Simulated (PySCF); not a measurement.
## Si2GeH8N2

Si2GeH8N2 is a germylene (divalent Ge1, bonded to 2 N), neutral, singlet. The structure, one conformer, was relaxed in the gas phase by PBE0-D3(BJ)/def2-SVP. No frequency run checks that it is a minimum.

SMILES: [SiH3][NH][Ge][NH][SiH3]

```xyz
13

Ge    0.320   -1.266   -1.145
N    -1.473   -1.121   -0.704
Si   -2.337   -0.053    0.372
N     0.963    0.095   -0.070
Si    2.640    0.572    0.030
H    -2.050   -1.801   -1.194
H    -2.055    1.382    0.049
H    -1.938   -0.250    1.802
H    -3.803   -0.305    0.242
H     0.318    0.636    0.505
H     3.399   -0.341   -0.876
H     3.180    0.447    1.421
H     2.852    1.988   -0.406
```
Atoms count from 1 in this order.

Shieldings: GIAO PBE0/pcSseg-1. Shifts are against computed references at the same level: H TMS (σ 31.27 ppm), Si TMS (σ 352.0 ppm). Core levels by delta-SCF with SCAN, pcX-2 on the ionised atom and pcseg-1 elsewhere, spin-free X2C (2p3/2 is the spin-free 2p value less a third of a first-order spin-orbit splitting); from the vacuum level, for chosen atoms.

Give the shieldings and core levels atom by atom.


```
      atoms          bonded to  σ (ppm)  δ (ppm)  core level (eV)
        Ge1                2 N    998.4        -                -
         N2  1 Ge + 1 Si + 1 H    154.1        -        1s 403.87
        Si3          1 N + 3 H    418.8    -66.8     2p3/2 106.97
         N4  1 Ge + 1 Si + 1 H    141.1        -        1s 403.84
        Si5          1 N + 3 H    405.8    -53.8     2p3/2 106.88
         H6                1 N    27.88     3.38                -
   H7 H8 H9               1 Si    26.45     4.82                -
        H10                1 N    27.16     4.11                -
H11 H12 H13               1 Si    26.38     4.89                -
```

Values are those of this one static structure, with the three H of a rotating XH3 group averaged; atoms that internal rotation interchanges would show their mean in an NMR spectrum.

By CAM-B3LYP/def2-SVPD (TDDFT singlets, Tamm-Dancoff triplets, ionisation by delta-SCF), where does absorption start, and what does vertical ionisation take?

The lowest singlet lies at 4.88 eV (f 0.060), the strongest of the first 6 at 6.59 eV (f 0.321), the lowest triplet at 3.38 eV; vertical ionisation takes 9.31 eV.

Shieldings and excitations lack spin-orbit coupling, which matters at and next to atoms heavier than Zn.

The 3 runs behind this took 3.9 min in all, one thread each of Arm Neoverse V1 on a shared host, launched as `OMP_NUM_THREADS=1 python cluster_run.py task.json out`.
